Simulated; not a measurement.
Sb4+, 47 electrons, occupied as [Kr] 4d9 5s1 5d1 (not the ground configuration). Calculated with a radial shooting solver on a logarithmic mesh with Libxc functionals: scalar-relativistic Kohn-Sham, B86b exchange with PBE correlation, spin-unpolarised, spherical densities, point nucleus.

Unscreened Slater integrals over Kohn-Sham orbitals (hartree). Empty in this configuration: 5p.

integral,value
"F0(5d,5d)",0.32008
"F2(5d,5d)",0.17323
"F4(5d,5d)",0.11800
"F0(5d,5s)",0.36966
"G2(5d,5s)",0.12922
"F0(5d,4d)",0.40851
"F2(5d,4d)",0.094349
"F4(5d,4d)",0.042496
"G0(5d,4d)",0.024249
"G2(5d,4d)",0.029212
"G4(5d,4d)",0.023853
"F0(5d,4p)",0.41516
"F2(5d,4p)",0.082458
"G1(5d,4p)",0.034331
"G3(5d,4p)",0.026380
"F0(5d,5p)",0.35670
"F2(5d,5p)",0.17928
"G1(5d,5p)",0.20529
"G3(5d,5p)",0.12993
"F0(5s,5s)",0.47610
"F0(5s,4d)",0.57465
"G2(5s,4d)",0.078605
"F0(5s,4p)",0.58819
"G1(5s,4p)",0.045577
"F0(5s,5p)",0.44366
"G1(5s,5p)",0.29854
"F0(4d,4d)",0.91438
"F2(4d,4d)",0.46431
"F4(4d,4d)",0.30809
"F0(4d,4p)",0.98140
"F2(4d,4p)",0.49903
"G1(4d,4p)",0.63449
"G3(4d,4p)",0.39292
"F0(4d,5p)",0.51538
"F2(4d,5p)",0.15781
"G1(4d,5p)",0.052278
"G3(4d,5p)",0.048991
"F0(4p,4p)",1.0660
"F2(4p,4p)",0.56058
"F0(4p,5p)",0.52567
"F2(4p,5p)",0.13644
"G0(4p,5p)",0.027959
"G2(4p,5p)",0.036293
"F0(5p,5p)",0.41850
"F2(5p,5p)",0.22852

Derived for the open shells (J is the average intra-shell exchange parameter used in DFT+U). 4d: Racah B = F2/49 - 5 F4/441 = 0.005983 hartree, C = 35 F4/441 = 0.02445 hartree, C/B = 4.09, F4/F2 = 0.664, J = (F2 + F4)/14 = 0.05517 hartree. 5d: Racah B = F2/49 - 5 F4/441 = 0.002197 hartree, C = 35 F4/441 = 0.009365 hartree, C/B = 4.26, F4/F2 = 0.681, J = (F2 + F4)/14 = 0.02080 hartree.

Run time: the calculation behind this needed 0.18 s of wall time on one thread (processor not recorded).
